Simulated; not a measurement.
Species: Pa16+. Configuration: [Xe] 4f14 5d7.

Method: scalar-relativistic Kohn-Sham, SCAN, spin-polarised, spherical densities, finite nucleus; open shells are filled with parallel spins first (spin-orbit coupling, left out, can overturn this in heavy ions); meta-GGA in the generalised Kohn-Sham scheme; Fermi nuclear charge, rms radius 5.6995 fm; computed with a radial shooting solver on a logarithmic mesh with Libxc functionals.

Energy parts (eV):
total: -737872.33
kinetic: 863234.47
electron-nucleus: -1841451.69
Hartree: 252679.58
exchange-correlation: -12334.69

Orbitals (lengths in bohr, moments of r in powers of bohr; <r^-3> diverges for s and p1/2; r(90%) holds 90 % of the orbital's charge):
orbital,occ.,eigenvalue (eV),<1/r>,<r^-3>,r(90%),<r^4>
1s up,1,-113312.6,120.2,-,0.0257,2.079e-07
1s down,1,-113312.6,120.2,-,0.0257,2.079e-07
2s up,1,-21377.77,28.36,-,0.0909,0.00002857
2s down,1,-21377.27,28.36,-,0.0909,0.00002857
2p up,3,-17881.88,23.82,45380,0.0885,0.00002574
2p down,3,-17881.36,23.82,45380,0.0885,0.00002574
3s up,1,-5613.033,10.47,-,0.221,0.001007
3s down,1,-5612.786,10.47,-,0.221,0.001006
3p up,3,-4635.331,9.190,10970,0.231,0.001192
3p down,3,-4635.018,9.190,10970,0.231,0.001192
3d up,5,-3768.611,8.529,1229,0.217,0.0009223
3d down,5,-3768.090,8.529,1229,0.217,0.0009221
4s up,1,-1644.493,4.565,-,0.465,0.02036
4s down,1,-1643.622,4.563,-,0.465,0.02035
4p up,3,-1323.060,4.036,2878,0.505,0.02803
4p down,3,-1322.297,4.035,2875,0.504,0.02798
4d up,5,-992.7300,3.647,294.2,0.537,0.03533
4d down,5,-991.8186,3.647,294.2,0.536,0.03519
4f up,7,-642.3530,3.304,65.47,0.557,0.04079
4f down,7,-641.3327,3.306,65.56,0.556,0.04038
5s up,1,-579.6629,2.075,-,0.943,0.3485
5s down,1,-575.0650,2.084,-,0.941,0.3454
5p up,3,-477.5186,1.827,712.8,1.05,0.5264
5p down,3,-472.4667,1.832,718.3,1.05,0.5247
5d up,5,-364.1146,1.585,65.92,1.19,0.8696
5d down,2,-359.1050,1.585,66.01,1.19,0.8765

The highest occupied level is 5d down at -359.10 eV. Summed over all electrons, <r^2> = 15.35 bohr^2, which gives a Langevin (diamagnetic) susceptibility term of -12.2 x 10^-6 cm^3/mol. The spin density at the nucleus is -48.20 e/bohr^3 (1s -2.85, 2s -3.35, 3s -0.41, 4s 27.11, 5s -68.70). Spin moment in Bohr magnetons: 3. The density falls to 0.001 e/bohr^3 at r = 1.93 bohr.

Time and hardware: the run behind this took 0.21 s of wall time on one thread (processor not recorded).
